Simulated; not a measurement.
Someone proposes this structure and relaxes it. C4B2, start arrangement: chair, atoms in the order C-C-B-C-C-B.

```xyz
6

C      1.4509     0.0000     0.2624
C      0.7255     1.2565    -0.2624
B     -0.7255     1.2565     0.2624
C     -1.4509     0.0000    -0.2624
C     -0.7255    -1.2565     0.2624
B      0.7255    -1.2565    -0.2624
```
Charge 0, spin multiplicity 1.

Calculation: PBE0-D3(BJ)/def2-TZVP, restricted.

After 9 energy evaluations the energy has fallen by 91.5 kcal/mol and the network of the start is kept, and the end is three-dimensional, 6 bonds (2 B with 2 neighbours, 4 C with 2 neighbours). The end point (C2h): saddle of order 2, 239i, 226i cm⁻¹. The lowest imaginary mode moves mainly C2, C5, C4, C1, B3. The symmetry of the start probably held the run here.
Followed downhill from there, the structure relaxes by a further 1.93 kcal/mol and now the bonds are those of the previous point: three-dimensional, 6 bonds (2 B with 2 neighbours, 4 C with 2 neighbours) (now against before: sorted bond angles differing by up to 18°). The end point (Ci): minimum.

Final geometry:
```xyz
6

C      1.2574     0.1375     0.0499
C      0.8780     1.3526    -0.0665
B     -0.5155     1.0992     0.0528
C     -1.2574    -0.1375    -0.0499
C     -0.8780    -1.3526     0.0665
B      0.5155    -1.0992    -0.0528
```

Another start of this set ends 24.7 kcal/mol lower at this level (planar, 9 bonds (1 B with 3 neighbours, 1 B with 5 neighbours, 2 C with 2 neighbours, 2 C with 3 neighbours); C2v). The multiplicity was held at 1; other spin states were not compared, and one may lie lower. Bonds are judged by distance (1.2 times the sum of covalent radii, 1.32 for bridging hydrogen, 1.5 where pieces are held stiffly; atoms across a flat four-ring of two O, N, S or halogen bridges, and doubly bridged s-block atoms, are not joined).
